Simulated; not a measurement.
`BOC(C)=O` + `[SiH3]O[SiH2]Br` → `BO[SiH2]Br` + `CC(=O)O[SiH3]`  (redistribution)

Program: an electronic-structure code. Geometries: PBE0-D4/def2-TZVP. ΔE: electronic, gas phase. CBS: MP2 limit from def2 TZ/QZ plus the TZ coupled-cluster correction, frozen cores. Functionals use def2-TZVPP. HSE06 is defined as in plane-wave codes. For Br outer-core shells are correlated without core-valence functions, which leaves a few kJ/mol of doubt a bond. Scalar relativity is left out up to krypton. Each species was taken in one conformer, which may not be the lowest.

```csv
level,ΔE (kcal/mol),difference from CCSD(T)/CBS
PBE-D4,-1.1,-1.0
r2SCAN0-D4,-0.3,-0.2
ωB97M-V,-0.5,-0.4
revPBE,-1.0,-0.9
HSE06,-0.7,-0.6
CAM-B3LYP,0.0,0.1
LC-ωPBE,-0.5,-0.4
MP2/def2-TZVPP,-0.5,-0.4
SCS-MP2/def2-TZVPP,-0.1,0.0
CCSD/def2-TZVPP,0.0,0.1
CCSD(T)/CBS,-0.1,0
```

(1) What do rigid-rotor, harmonic-oscillator terms from PBE0-D4/def2-TZVP frequencies (298.15 K, 1 bar) make of the CCSD(T)/CBS value? (Estimate.)

Largest T1 diagnostic among the species: 0.015.

Results:

(1) Computed: ΔZPE = 0.0 kcal/mol, ΔH = -0.2 kcal/mol, ΔS = -19 J/(mol·K), ΔG = +1.1 kcal/mol. Modes under 50 cm⁻¹ make the entropy rough.

Leaving LDA and LC-ωPBE aside and taking each functional with its dispersion term where it has one, the values, not all of them listed here, spread over 1.9 kcal/mol, from revPBE-D4 to BHLYP-D4. From BLYP to BHLYP (50 % exact exchange), in def2-TZVPP and without D4, ΔE moves by +0.8 kcal/mol.

CCSD(T)/CBS has its own doubt, a few kJ/mol and more with outer-core shells, so smaller differences from it don't rank the levels.

Wall-clock times of runs on species here (8 to 11 atoms): revPBE-D4/def2-TZVPP single point (4 runs), 1.4 to 2.6 s each on 2 to 4 threads; PBE0-D4/def2-TZVP vibrational analysis (4 runs), 53 s to 2.3 min each on 2 to 4 threads, plus one NVIDIA H100 GPU for one of the runs. They ran on various AMD EPYC and Arm Neoverse processors (where recorded). Some hosts and some GPUs were shared with other jobs. The program was a development build.
